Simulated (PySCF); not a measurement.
Intended: C$_{2}$H$_{6}$Cl$_{2}$Si, charge -1, doublet, at a GFN2-xTB geometry (a state made from the parent by changing its charge; the spin is typed, not shown lowest), MN15/3-21G in PySCF.

PySCF was given this input:
```python
from pyscf import gto, scf, dft

mol = gto.Mole()
mol.atom = '''
C 
Si 1 1.915380
C  2 1.915409 1 110.962871
Cl 2 2.374640 1 93.993825 3 95.644791
Cl 2 2.367878 1 93.852998 4 168.574651
H  1 1.087654 2 110.561210 3 57.543422
H  1 1.086722 6 107.616871 2 -121.779759
H  1 1.087197 7 107.724457 6 117.194923
H  3 1.086737 2 111.335686 1 -179.782091
H  3 1.087486 9 107.664503 2 -121.409425
H  3 1.087369 9 107.670298 10 -117.192027
'''
mol.basis = '3-21g'
mol.charge = -1
mol.spin = 1
mol.verbose = 4
mol.build()

mf = dft.RKS(mol)
mf.xc = 'mn15'
mf.kernel()
```

The log (banner, timings and long lists left out):

```
PySCF version 2.14.0

[INPUT] verbose = 4
[INPUT] num. atoms = 11
[INPUT] num. electrons = 67
[INPUT] charge = -1
[INPUT] spin (= nelec alpha-beta = 2S) = 1
[INPUT] symmetry False subgroup None
[INPUT] Mole.unit = angstrom
[INPUT] Symbol           X                Y                Z      unit          X                Y                Z       unit  Magmom
[INPUT]  1 C      0.000000000000   0.000000000000   0.000000000000 AA    0.000000000000   0.000000000000   0.000000000000 Bohr   0.0
[INPUT]  2 Si     1.915380000000   0.000000000000   0.000000000000 AA    3.619543624469   0.000000000000   0.000000000000 Bohr   0.0
[INPUT]  3 C      2.600642264113   0.000000000000   1.788632792572 AA    4.914501627143   0.000000000000   3.380026115377 Bohr   0.0
[INPUT]  4 Cl     2.080771210625  -2.357386219031  -0.233004487877 AA    3.932087715962  -4.454814323792  -0.440314667882 Bohr   0.0
[INPUT]  5 Cl     2.074493890441   2.350512397129  -0.237950548849 AA    3.920225300016   4.441824682968  -0.449661368514 Bohr   0.0
[INPUT]  6 H     -0.381992615426   0.859297074199   0.546517523735 AA   -0.721861424761   1.623836129876   1.032768442134 Bohr   0.0
[INPUT]  7 H     -0.395226786948   0.051017597992  -1.011018148629 AA   -0.746870384423   0.096409287738  -1.910547407874 Bohr   0.0
[INPUT]  8 H     -0.383704447542  -0.907294397143   0.459983793908 AA   -0.725096318632  -1.714537924952   0.869243392225 Bohr   0.0
[INPUT]  9 H      3.687349422105   0.003849837421   1.795706595660 AA    6.968080533352   0.007275138350   3.393393665873 Bohr   0.0
[INPUT] 10 H      2.264008219652   0.882446967725   2.327697417138 AA    4.278355478906   1.667583088453   4.398710619249 Bohr   0.0
[INPUT] 11 H      2.270222108707  -0.886258239473   2.325046994498 AA    4.290098027388  -1.674785348243   4.393702046345 Bohr   0.0

nuclear repulsion = 334.397682981851
number of shells = 43
number of NR pGTOs = 129
number of NR cGTOs = 69
basis = 3-21g
ecp = {}

******** <class 'pyscf.dft.roks.ROKS'> ********
method = ROKS
initial guess = minao
damping factor = 0
level_shift factor = 0
DIIS = <class 'pyscf.scf.diis.CDIIS'>
diis_start_cycle = 1
diis_space = 8
diis_damp = 0
SCF conv_tol = 1e-09
SCF conv_tol_grad = None
SCF max_cycles = 50
direct_scf = True
direct_scf_tol = 1e-13
num. doubly occ = 33  num. singly occ = 1
XC library pyscf.dft.libxc version 7.1.2
    S. Lehtola, C. Steigemann, M. J. T. Oliveira, and M. A. L. Marques,  SoftwareX 7, 1–5 (2018)
XC functionals = mn15
    H. S. Yu, X. He, S. L. Li, and D. G. Truhlar,  Chem. Sci. 7, 5032–5051 (2016)
    H. S. Yu, X. He, S. L. Li, and D. G. Truhlar,  Chem. Sci. 7, 5032–5051 (2016)
radial grids:
    Treutler-Ahlrichs [JCP 102, 346 (1995); DOI:10.1063/1.469408] (M4) radial grids

becke partition: Becke, JCP 88, 2547 (1988); DOI:10.1063/1.454033
pruning grids: <function nwchem_prune>
grids dens level: 3
symmetrized grids: False
atomic radii adjust function: <function treutler_atomic_radii_adjust>
small_rho_cutoff = 0
Set gradient conv threshold to 3.16228e-05
tot grids = 144024
init E= -1281.35483544731
  HOMO = -0.161929034650611  LUMO = 0.0316536948576231  gap/eV = 5.26765
cycle= 1 E= -1282.15710841577  delta_E= -0.802  |g|= 0.54  |ddm|= 2.14
  HOMO = 0.0494972587924978  LUMO = 0.278284838707435  gap/eV = 6.22563
cycle= 2 E= -1282.16856192648  delta_E= -0.0115  |g|= 0.512  |ddm|= 1.03
  HOMO = 0.0492508754409458  LUMO = 0.268878266785761  gap/eV = 5.97637
cycle= 3 E= -1282.24728724452  delta_E= -0.0787  |g|= 0.0384  |ddm|= 0.494
  HOMO = 0.0385062471068536  LUMO = 0.259799911948086  gap/eV = 6.02171
cycle= 4 E= -1282.24780802116  delta_E= -0.000521  |g|= 0.0149  |ddm|= 0.067
  HOMO = 0.0395181443996253  LUMO = 0.260756801456385  gap/eV = 6.02021
cycle= 5 E= -1282.24788990642  delta_E= -8.19e-05  |g|= 0.00462  |ddm|= 0.0198
  HOMO = 0.0404586996396583  LUMO = 0.261446398967312  gap/eV = 6.01338
cycle= 6 E= -1282.2478967194  delta_E= -6.81e-06  |g|= 0.000901  |ddm|= 0.00458
  HOMO = 0.0403438406404741  LUMO = 0.261311726646561  gap/eV = 6.01284
cycle= 7 E= -1282.24789720368  delta_E= -4.84e-07  |g|= 0.000114  |ddm|= 0.00197
  HOMO = 0.0403379597066209  LUMO = 0.261311015494525  gap/eV = 6.01298
cycle= 8 E= -1282.24789721382  delta_E= -1.01e-08  |g|= 1.4e-05  |ddm|= 0.00031
  HOMO = 0.0403392793502202  LUMO = 0.261310073083743  gap/eV = 6.01292
cycle= 9 E= -1282.24789721396  delta_E= -1.4e-10  |g|= 2.07e-06  |ddm|= 3.63e-05
  HOMO = 0.0403392082204825  LUMO = 0.261310104085143  gap/eV = 6.01292
Extra cycle  E= -1282.24789721396  delta_E= -4.55e-12  |g|= 1.56e-06  |ddm|= 4.89e-06
converged SCF energy = -1282.24789721396
```

Q: Diagnose this run.

A: A restricted method was typed for an open shell. The run ends without an error, but with the result of another method (restricted open-shell): -1282.24790 Eh against -1282.24845 Eh for the correct input (0.346 kcal/mol). Mend: use the unrestricted one.
```diff
-mf = dft.RKS(mol)
+mf = dft.UKS(mol)
 mf.xc = 'mn15'
```
